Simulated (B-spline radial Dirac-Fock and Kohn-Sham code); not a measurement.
## Scattering functions of Lr⁵⁶⁺

System: the Lr⁵⁶⁺ ion in the configuration [Kr] 4d10 4f1.

Level of theory: Dirac-Fock densities; a B-spline atomic structure program. f₀ is the Fourier transform of the spherical electron density, S the Waller-Hartree incoherent function, and s = sin θ/λ. The electron scattering factor follows from the Mott-Bethe formula f_e = 0.023934 Å⁻¹·(Z − f₀)/s².

```csv
s (Å⁻¹),f₀,S,f_e (Å)
0,47.000,0.000,–
0.05,46.965,0.028,536.454
0.1,46.861,0.112,134.363
0.15,46.689,0.251,59.900
0.2,46.449,0.444,33.838
0.25,46.143,0.687,21.773
0.3,45.773,0.980,15.219
0.35,45.342,1.318,11.265
0.4,44.853,1.699,8.698
0.45,44.308,2.118,6.937
0.5,43.712,2.572,5.676
0.6,42.379,3.568,4.030
0.7,40.887,4.654,3.034
0.8,39.270,5.799,2.383
0.9,37.564,6.975,1.934
1,35.805,8.160,1.608
1.1,34.025,9.335,1.364
1.2,32.255,10.489,1.176
1.4,28.853,12.706,0.905
1.6,25.763,14.791,0.722
1.8,23.080,16.751,0.590
2,20.833,18.602,0.492
2.5,16.891,22.767,0.330
3,14.485,26.196,0.235
3.5,12.672,28.894,0.176
4,11.018,31.028,0.138
5,8.131,34.275,0.091
6,6.230,36.724,0.064
```

f₀ starts at the number of electrons, 47, and has fallen to half at s ≈ 1.77 Å⁻¹. The sum of ⟨r²⟩ over the electrons is 1.888 bohr². For an ion f_e diverges as s goes to zero, because of the net charge.

Values without a named source are computed, but for edge energies of neutral atoms, which are taken from tables.
